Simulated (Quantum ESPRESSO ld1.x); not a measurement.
Values are calculated unless marked as measured or tabulated.
Cm II, configuration [Rn] 5f7 7s2.

Code: ld1.x of Quantum ESPRESSO 7.5. Model: non-relativistic Kohn-Sham, PBEsol, spin-unpolarised, spherical densities, point nucleus; relativity is left out, which matters for an element this heavy.

Energy parts (eV):
| part | energy |
|---|---|
| total | -772563.4 |
| kinetic | 772401.0 |
| electron-nucleus | -1831961.7 |
| Hartree | 299537.3 |
| exchange-correlation | -12539.9 |

Orbitals (lengths in bohr, moments of r in powers of bohr; <r^-3> diverges for s and p1/2):
[
 {"orbital": "1s", "occ.": "2", "eigenvalue (eV)": "-109730", "<r^2>": "0.0003313", "<r^4>": "2.762e-07", "<r^-3>": "-", "<r>": "0.01575"},
 {"orbital": "2s", "occ.": "2", "eigenvalue (eV)": "-19206.5", "<r^2>": "0.005071", "<r^4>": "0.00004292", "<r^-3>": "-", "<r>": "0.06581"},
 {"orbital": "2p", "occ.": "6", "eigenvalue (eV)": "-18611.5", "<r^2>": "0.003718", "<r^4>": "0.00002653", "<r^-3>": "32130", "<r>": "0.05546"},
 {"orbital": "3s", "occ.": "2", "eigenvalue (eV)": "-4915.38", "<r^2>": "0.03036", "<r^4>": "0.001362", "<r^-3>": "-", "<r>": "0.1633"},
 {"orbital": "3p", "occ.": "6", "eigenvalue (eV)": "-4621.32", "<r^2>": "0.02763", "<r^4>": "0.001176", "<r^-3>": "7341", "<r>": "0.1547"},
 {"orbital": "3d", "occ.": "10", "eigenvalue (eV)": "-4071.38", "<r^2>": "0.02081", "<r^4>": "0.0007434", "<r^-3>": "1343", "<r>": "0.1338"},
 {"orbital": "4s", "occ.": "2", "eigenvalue (eV)": "-1274.43", "<r^2>": "0.1344", "<r^4>": "0.02554", "<r^-3>": "-", "<r>": "0.3459"},
 {"orbital": "4p", "occ.": "6", "eigenvalue (eV)": "-1136.60", "<r^2>": "0.1343", "<r^4>": "0.02602", "<r^-3>": "1935", "<r>": "0.3445"},
 {"orbital": "4d", "occ.": "10", "eigenvalue (eV)": "-878.920", "<r^2>": "0.1318", "<r^4>": "0.02641", "<r^-3>": "326.9", "<r>": "0.3390"},
 {"orbital": "4f", "occ.": "14", "eigenvalue (eV)": "-520.120", "<r^2>": "0.1208", "<r^4>": "0.02531", "<r^-3>": "86.23", "<r>": "0.3225"},
 {"orbital": "5s", "occ.": "2", "eigenvalue (eV)": "-286.613", "<r^2>": "0.5546", "<r^4>": "0.4291", "<r^-3>": "-", "<r>": "0.7049"},
 {"orbital": "5p", "occ.": "6", "eigenvalue (eV)": "-231.714", "<r^2>": "0.6006", "<r^4>": "0.5123", "<r^-3>": "480.7", "<r>": "0.7320"},
 {"orbital": "5d", "occ.": "10", "eigenvalue (eV)": "-134.908", "<r^2>": "0.7345", "<r^4>": "0.8072", "<r^-3>": "68.52", "<r>": "0.8049"},
 {"orbital": "6s", "occ.": "2", "eigenvalue (eV)": "-47.8319", "<r^2>": "2.756", "<r^4>": "10.90", "<r^-3>": "-", "<r>": "1.572"},
 {"orbital": "6p", "occ.": "6", "eigenvalue (eV)": "-32.3854", "<r^2>": "3.472", "<r^4>": "17.92", "<r^-3>": "75.89", "<r>": "1.758"},
 {"orbital": "5f", "occ.": "7", "eigenvalue (eV)": "-23.2051", "<r^2>": "1.484", "<r^4>": "4.305", "<r^-3>": "9.932", "<r>": "1.113"},
 {"orbital": "6d", "occ.": "0", "eigenvalue (eV)": "-10.8338", "<r^2>": "7.543", "<r^4>": "96.97", "<r^-3>": "5.638", "<r>": "2.552"},
 {"orbital": "7s", "occ.": "2", "eigenvalue (eV)": "-9.1841", "<r^2>": "17.51", "<r^4>": "440.5", "<r^-3>": "-", "<r>": "3.967"},
 {"orbital": "7p", "occ.": "0", "eigenvalue (eV)": "-6.2431", "<r^2>": "24.80", "<r^4>": "895.2", "<r^-3>": "8.617", "<r>": "4.716"}
]

The highest occupied level is 7s at -9.184 eV. The configuration is held as typed, so some empty levels lie below it. Virial ratio -V/T = 2.00021. Summed over all electrons, <r^2> = 88.36 bohr^2, which gives a Langevin (diamagnetic) susceptibility term of -70 x 10^-6 cm^3/mol. The density falls to 0.001 e/bohr^3 at r = 5.15 bohr.

Timing: the calculation behind this took 0.71 s of wall time on one thread (processor not recorded).
